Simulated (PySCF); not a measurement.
Spectra and structures to be paired. Level of theory: TDDFT PBE0/def2-SVPD, vertical, gas phase, core orbitals frozen in the response in PySCF 2.14.0, density-fitted response routines. Geometries: PBE0-D3(BJ)/def2-SVP; one conformer of each isolated species. Triplets are in the Tamm–Dancoff approximation. Atoms past krypton carry core potentials; spin–orbit coupling is left out.

A. `C[Si](C)(C)[Si](C)(Cl)Cl`
B. `C=C[C@H]1BCCCC1`
C. `CCO[SiH2]n1ccnc1`
D. `C#C[Si]1(OC)NCCN1`
E. `[N]#[Mo]([NH2])([NH2])[NH2]`

Lowest singlet levels (six at most, fewer where fewer were computed) with oscillator strengths:

1. 4.99 eV (f 0.102 summed over 2 states); 5.36 eV (f 0.000); 5.53 eV (f 0.000); 5.60 eV (f 0.007 summed over 2 states); 5.73 eV (f 0.063 summed over 2 states); 5.88 eV (f 0.020) [of 10 roots; the last level is left out, as the window may have cut its degenerate partner]; T1 4.19 eV
2. 4.79 eV (f 0.006); 5.65 eV (f 0.002); 6.08 eV (f 0.003); 6.74 eV (f 0.078); 6.94 eV (f 0.168); 7.06 eV (f 0.004); T1 4.11 eV
3. 6.00 eV (f 0.045); 6.20 eV (f 0.008); 6.24 eV (f 0.001); 6.49 eV (f 0.073); 6.72 eV (f 0.006); 6.89 eV (f 0.003); T1 4.26 eV
4. 6.32 eV (f 0.052); 6.42 eV (f 0.051); 6.79 eV (f 0.029); 7.45 eV (f 0.163); 7.59 eV (f 0.004); 7.70 eV (f 0.043 summed over 2 states); T1 5.57 eV
5. 5.41 eV (f 0.028); 5.73 eV (f 0.007); 5.85 eV (f 0.004); 6.04 eV (f 0.001); 6.30 eV (f 0.014); 6.35 eV (f 0.009); T1 4.78 eV

Task: Which spectrum belongs to which structure?

Result: 1 = E, 2 = B, 3 = C, 4 = A, 5 = D.
- A: S1 at 6.32 eV, HOMO→LUMO (96%); Löwdin shares by element: HOMO silicon 43%, chlorine 27% (atoms not listed hold the other 30%); LUMO silicon 36%, chlorine 30% (atoms not listed hold the other 34%); HOMO -7.52 and LUMO -0.04 eV.
- B: S1 at 4.79 eV, HOMO→LUMO (95%); Löwdin shares by element: HOMO carbon 71% or more, boron 8% (atoms not listed hold the other 21%); LUMO boron 44%, carbon 24% or more, hydrogen 8% or more (atoms not listed hold the other 25%); HOMO -7.02 and LUMO -0.92 eV.
- C: S1 at 6.00 eV, HOMO→LUMO (92%); Löwdin shares by element: HOMO carbon 74% or more, nitrogen 10% or more (atoms not listed hold the other 16%); LUMO carbon 25% or more, silicon 21%, nitrogen 11% or more (atoms not listed hold the other 42%); HOMO -6.80 and LUMO -0.02 eV.
- D: S1 at 5.41 eV, HOMO→LUMO (96%); Löwdin shares by element: HOMO nitrogen 61%, carbon 14% or more (atoms not listed hold the other 26%); LUMO carbon 62% or more, silicon 14%, hydrogen 6% or more (atoms not listed hold the other 18%); HOMO -6.51 and LUMO -0.01 eV.
- E: S1 at 4.99 eV, HOMO→LUMO/LUMO+1 (≥85%); for S1 the Löwdin share of molybdenum is at most 4% in HOMO and 54% in LUMO (ligand-to-metal charge transfer by this measure); HOMO -6.95 and LUMO -0.75 eV; point group C3v, 2 of its 9 listed states under f = 0.0005.

A slash joins orbitals within 0.01 eV of each other, whose weights are summed (≥ marks a lower bound).

Cost: 5 timed runs behind this (TDDFT PBE0/def2-SVPD; inputs of 11 to 21 atoms) took 63 s to 13 min of wall time each (median 2.8 min), on one thread of various AMD EPYC and Intel Xeon processors (where recorded). Some hosts were shared with other jobs, which can slow a run.
